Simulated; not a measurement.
Isolated molecules relaxed with PBE0-D4/def2-TZVP; ΔE leaves out vibrations. CCSD(T)/CBS adds triple-zeta CCSD(T) − MP2 to the extrapolated MP2 energy (def2 sets, frozen cores). This one scheme is used for every species. Functionals use def2-TZVPP. HSE06 is defined as in plane-wave codes. One conformer a species, not always the lowest.

Reaction (ligand exchange at the Al–C bond): `C#CC#[C][AlH2]` + `O[SiH2]O` → `O[SiH2][O][AlH2]` + `C#CC#C`

CCSD(T)/CBS gives -22.2 kcal/mol.

Task: Another level gave -18.4 kcal/mol. Which?
A. revPBE/def2-TZVPP
B. RPA@PBE/def2-TZVPP
C. CCSD/def2-TZVPP
D. HSE06-D4/def2-TZVPP

Result: A. revPBE -18.4, CCSD/def2-TZVPP -22.7, RPA@PBE/def2-TZVPP -21.1, HSE06-D4 -20.2 kcal/mol.

Largest T1 diagnostic among the species: 0.014.

At CCSD(T), def2-SVP lies −1.0 kcal/mol from the extrapolated value and def2-TZVPP +0.3 kcal/mol. From r2SCAN to r2SCAN0 (25 % exact exchange), in def2-TZVPP and without D4, ΔE moves by −0.7 kcal/mol.

CCSD(T)/CBS has its own doubt, a few kJ/mol and more with outer-core shells, so smaller differences from it don't rank the levels.

Wall-clock times of runs on species here (6 to 9 atoms): CCSD(T)/def2-SVP single point (4 runs), 0.6 to 5.5 s each; PBE0-D4/def2-TZVP vibrational analysis (4 runs), 24 s to 3.7 min each. They ran on 2 to 4 threads of Arm Neoverse N1 or Arm Neoverse V1. The hosts were shared with other jobs. The program was a development build.
